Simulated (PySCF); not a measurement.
HfSiH3Cl3O4

The system: HfSiH3Cl3O4, a molecule; neutral, singlet. The structure, one conformer, was relaxed in the gas phase by PBE0-D3(BJ)/def2-SVP. No frequency run checks that it is a minimum.

SMILES: [OH][Hf]([OH])([OH])[O][Si](Cl)(Cl)Cl

Coordinates in Å:
```
O1     -0.941    1.128    2.105
Hf2    -0.726    0.844    0.218
O3     -2.436    0.652   -0.637
O4      0.247    2.301   -0.566
O5      0.325   -0.824   -0.060
Si6     1.437   -1.933   -0.405
Cl7     3.152   -1.569    0.654
Cl8     1.895   -1.893   -2.401
Cl9     0.765   -3.805    0.067
H10    -1.068    1.354    3.023
H11    -3.297    0.654   -1.047
H12     0.685    3.065   -0.933
```

Shieldings: GIAO PBE0/pcSseg-1, def2-SVP on Hf; none for Hf. Shifts are against computed references at the same level: H TMS (σ 31.27 ppm), Si TMS (σ 352.0 ppm). Core levels by delta-SCF with SCAN, pcX-2 on the ionised atom and pcseg-1 elsewhere (x2c-SVPall past Kr), spin-free X2C (2p3/2 is the spin-free 2p value less a third of a first-order spin-orbit splitting); from the vacuum level, for chosen atoms.

Give the shieldings and core levels atom by atom.


```
atoms    bonded to  σ (ppm)  δ (ppm)  core level (eV)
   O1   1 Hf + 1 H    177.3        -        1s 538.04
   O3   1 Hf + 1 H    176.3        -        1s 538.04
   O4   1 Hf + 1 H    175.3        -        1s 538.08
   O5  1 Hf + 1 Si    102.6        -        1s 537.77
  Si6   3 Cl + 1 O    375.7    -23.7     2p3/2 109.35
  Cl7         1 Si    791.8        -                -
  Cl8         1 Si    792.3        -                -
  Cl9         1 Si    797.0        -                -
  H10          1 O    28.90     2.36                -
  H11          1 O    28.86     2.40                -
  H12          1 O    28.83     2.44                -
```

Values are those of this one static structure; atoms that internal rotation interchanges would show their mean in an NMR spectrum.

Which of O1, O3, O4, O5 holds its core electrons tightest, and by how much against the loosest?

O4 (bonded to 1 Hf + 1 H), by 0.31 eV over O5 (bonded to 1 Hf + 1 Si).

By CAM-B3LYP/def2-SVPD (TDDFT singlets, Tamm-Dancoff triplets), where does absorption start?

The first singlet with intensity lies at 7.77 eV (f 0.016); what lies below it is dark. The lowest singlet lies at 7.65 eV (f 0.000), the strongest of the first 6 at 7.79 eV (f 0.022), the lowest triplet at 7.23 eV.

Shieldings and excitations lack spin-orbit coupling, which matters at and next to atoms heavier than Zn. Atoms past Kr carry effective core potentials, except in core-level runs.

The 3 runs behind this took 19 min in all, one thread each of Arm Neoverse N1 on a shared host, launched as `OMP_NUM_THREADS=1 python cluster_run.py task.json out`.
